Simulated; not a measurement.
Born–Oppenheimer molecular dynamics of ClGeH₅O₃ (10 atoms, charge 0, multiplicity 1). It starts at the highest image of a converged band. Of that band: Neighbouring images differ by up to 1.3 eV, so the band resolves the path poorly. A vibrational analysis at the climbing image gives one clearly imaginary mode, 1054i cm⁻¹: a first-order saddle point.

Computed with RKS B3LYP-D4/def2-SVP.

| Item | Value |
| --- | --- |
| ensemble | NVE (velocity Verlet) |
| time step | 0.5 fs |
| steps asked | 200 |
| starting velocities drawn for | 100 K |
| seed | 3917 |

First frame:

```xyz
10
Properties=species:S:1:pos:R:3
Ge 0.176 0.216 0.025
H 0.075 -0.121 1.788
O 1.661 -0.122 -0.856
H 1.593 -1.017 -1.226
O -0.988 1.436 -0.500
H -1.694 0.986 -0.991
O -0.662 -1.349 -0.266
H -1.354 -1.562 0.375
Cl 1.374 2.003 1.289
H 0.589 0.691 1.895
```

(1) How far do the bonds stretch over the last three quarters of this one trajectory? (Pairs bonded in most of those frames.)

Answers

(1) 
```
   bond  mean (Å)  spread (Å)  shortest  longest
 Ge1–H2     1.540       0.057      1.45     1.66
 Ge1–O3     1.785       0.012      1.76     1.80
 Ge1–O5     1.782       0.014      1.76     1.81
 Ge1–O7     1.789       0.029      1.74     1.84
  O3–H4     0.970       0.014      0.95     0.99
  O5–H6     0.970       0.006      0.96     0.98
  O7–H8     0.966       0.001      0.96     0.97
Cl9–H10     1.303       0.062      1.21     1.40
```

Pairs bonded in part of these frames only: Ge1–Cl9 30 %.

Mean temperature of the second half: 1280 K. The conserved energy stayed within 0.18 meV per atom of its start (net change -0.13 meV per atom), so the integration is sound. The kinetic energy rose, since the run started high on the potential surface and went downhill. It ends in pieces (ClH + GeH4O3), so much of that is their flight and rotation, not heat. A run of 0.1 ps of so small a system gives no equilibrium averages. The orbitals stay closed-shell, which can raise the energy where a bond breaks towards radicals; this wasn't checked here.

The run took 5.9 min on 4 threads of Arm Neoverse V2 (shared host), peak memory 0.3 GiB.
